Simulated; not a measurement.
Someone proposes this structure and relaxes it. Cl2H2O2Ti (intended: SMILES [OH][Ti]([OH])([Cl])[Cl]), all coordinates scaled by 0.85.

```xyz
7

O     -0.4814    -1.1828    -0.7730
Ti    -0.2398     0.2646     0.0255
O      1.2944     0.2857     0.6865
Cl    -0.4276     1.7675    -1.2575
Cl    -1.5860     0.4546     1.4717
H     -0.3678    -1.7705    -0.1813
H      1.8081     0.1809     0.0280
```
Charge 0, spin multiplicity 1.

**Question.** What does the optimisation end at, by PBE0/def2-TZVP, restricted as run?

**Answer.** After 13 energy evaluations the energy has fallen by 71.2 kcal/mol and the intended bonds are there. Against the start: No longer counted as bonds: Ti2–H6 (2.05 → 2.62 Å), Ti2–H7 (2.05 → 2.62 Å). The end point (C2): first-order saddle, 183i cm⁻¹. The lowest imaginary mode moves mainly H6, H7. The symmetry of the start probably held the run here.
Pushed off the saddle, the structure relaxes by a further 0.76 kcal/mol and now the bonds are those of the previous point (now against before: sorted bond angles differing by up to 15°; H–O–Ti–O torsions 0/180° against 39/40°). The end point (Cs): minimum.

Final geometry:
Bond lengths (Å): O1–Ti2 1.769, O1–H6 0.959, Ti2–O3 1.759, Ti2–Cl4 2.200, Ti2–Cl5 2.200, O3–H7 0.958; angles (°): Ti2–O1–H6 133.5, O1–Ti2–O3 109.0, O1–Ti2–Cl4 110.2, O1–Ti2–Cl5 110.2, O3–Ti2–Cl4 109.1, O3–Ti2–Cl5 109.2, Cl4–Ti2–Cl5 109.1, Ti2–O3–H7 142.2.

Bonds are judged by distance (1.2 times the sum of covalent radii, 1.32 for bridging hydrogen, 1.5 where pieces are held stiffly; atoms across a flat four-ring of two O, N, S or halogen bridges, and doubly bridged s-block atoms, are not joined).
